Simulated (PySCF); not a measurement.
## How methods differ on the ionisation energy of U⁶⁸⁺

U⁶⁸⁺ [Ar] 3d6 (5D) → U⁶⁹⁺ [Ar] 3d5 (6S), as a difference of total energies. All numbers are calculated (PySCF 2.14, the non-relativistic Hamiltonian (point nucleus), in an uncontracted even-tempered set (16 s from 21 bohr⁻², ratio 2.5; 10 p from 28 bohr⁻², ratio 2.5; 7 d from 28 bohr⁻², ratio 2.5; 4 f from 100 bohr⁻², ratio 2.7; 3 g from 160 bohr⁻², ratio 2.7)). Correlated levels: outer shells: [Ne] frozen; virtual orbitals above 40 to 60 times the deepest correlated orbital energy dropped. The calculations carry no spin-orbit coupling.

| method | ionisation energy (eV) |
| --- | --- |
| UHF | 8083.4 |
| LDA | 8084.8 |
| PBE | 8086.8 |
| PBE0 | 8086.6 |
| r2SCAN | 8087.8 |
| PBEsol | 8085.4 |
| BLYP | 8087.4 |
| MP2 (outer shells) | 8084.4 |
| SCS-MP2 (outer shells) | 8084.8 |

Spin-orbit coupling is strong in these open shells (close to jj coupling). The scalar numbers leave it out and a first-order estimate fails, so it can dominate the gap to the real levels.

All relativistic terms are absent from these numbers, so their closeness to the reference says little about the methods.

For comparison: 8090 ± 50 eV (theoretical estimate listed by NIST; NIST Atomic Spectra Database, ionization energies).
